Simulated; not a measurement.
Gas-phase electronic energies from the program, PBE0-D4/def2-TZVP geometries. CBS: MP2 limit from def2 TZ/QZ plus the TZ coupled-cluster correction, frozen cores. This one scheme is used for every species. DFT in def2-TZVPP. One conformer a species, not always the lowest.

`O=CB[SiH3]` + `BSCO` → `BSCB[SiH3]` + `O=CO`  (formal exchange of groups at a B–C bond)

`O=CB[SiH3]`:

Cartesian coordinates in Å:
```
O 0.842 -0.281 1.968
C 1.332 0.346 1.040
B 0.023 0.721 0.335
Si -0.856 -0.528 -0.971
H 2.422 0.485 0.938
H -0.509 1.726 0.702
H -0.840 0.148 -2.302
H -0.140 -1.825 -1.099
H -2.275 -0.793 -0.610
```

`BSCO`:

Cartesian coordinates in Å:
```
B -1.117 -1.336 0.155
S 0.565 -1.092 -0.282
C 0.887 0.652 0.188
O 0.933 1.509 -0.903
H -1.747 -0.455 0.660
H -1.585 -2.408 -0.075
H 1.872 0.676 0.652
H 0.126 0.928 0.924
H 0.066 1.528 -1.319
```

`BSCB[SiH3]`:

```xyz
13

B    -1.288   -1.090    2.137
S    -0.937   -1.242    0.430
C     0.818   -0.807    0.252
B     1.162    0.404   -0.663
Si   -0.182    1.407   -1.787
H    -2.413   -1.317    2.462
H    -0.439   -0.776    2.916
H     1.338   -1.673   -0.185
H     1.260   -0.690    1.247
H     2.316    0.734   -0.662
H     0.464    2.284   -2.801
H    -1.128    0.493   -2.482
H    -0.972    2.273   -0.863
```

`O=CO`:

```xyz
5

O     1.235   -0.252    0.441
C     0.063   -0.028    0.412
O    -0.658    0.152   -0.697
H    -0.586    0.061    1.295
H    -0.054    0.067   -1.450
```

```tsv
level	ΔE (kJ/mol)
ωB97M-V	-127.7
B2PLYP	-121.5
PBE	-113.4
PBE0	-125.2
HF/def2-TZVPP	-138.3
SCS-MP2/def2-TZVPP	-125.9
CCSD/def2-TZVPP	-126.6
MP2/CBS(def2)	-129.2
```

(1) What does CCSD(T)/CBS give? (Best estimate.)

Largest T1 diagnostic among the species: 0.021, so the coupled-cluster value is less sure than usual.

## Answers

(1) The program gave: -122.2 kJ/mol. The listed levels differ from it by -5.5, 0.7, 8.8, -3.0, -16.1, -3.7, -4.4, -7.0 kJ/mol.

In def2-TZVPP, CCSD(T) changes the Hartree–Fock value by +15.2 kJ/mol (the triples alone add +3.5 kJ/mol) and MP2 changes it by +8.2 kJ/mol. From PBE to PBE0 (25 % exact exchange), in def2-TZVPP and without D4, ΔE moves by −11.8 kJ/mol. The D4 term adds −5.0 kJ/mol with B3LYP and −3.0 kJ/mol with PBE0; it sums over pairs of atoms, weighted by their polarisabilities, and B3LYP, whose exchange is more repulsive, gets the larger term.

B3LYP here is the variant with VWN-RPA as its local correlation; programs differ in this.

CCSD(T)/CBS has its own doubt, a few kJ/mol and more with outer-core shells, so smaller differences from it don't rank the levels.

Wall-clock times of runs on species here (5 to 13 atoms): PBE0-D4/def2-TZVPP single point (4 runs), 1.6 to 3.1 s each on 2 to 4 threads; B97M-V/def2-TZVPP single point (3 runs), 3.7 to 11 s each on 2 threads; wB97M-V/def2-TZVPP single point (4 runs), 4.5 to 13 s each on 2 to 4 threads; PBE0-D4/def2-TZVP relaxation (4 runs), 11 s to 1.8 min each on 2 to 4 threads; CCSD(T)/def2-TZVPP single point (4 runs), 11 s to 2.6 min each on 2 to 4 threads; PBE0-D4/def2-TZVP vibrational analysis (3 runs), 51 s to 2.1 min each on 2 threads. They ran on various AMD EPYC and Arm Neoverse processors. The hosts were shared, and the program was a development build.
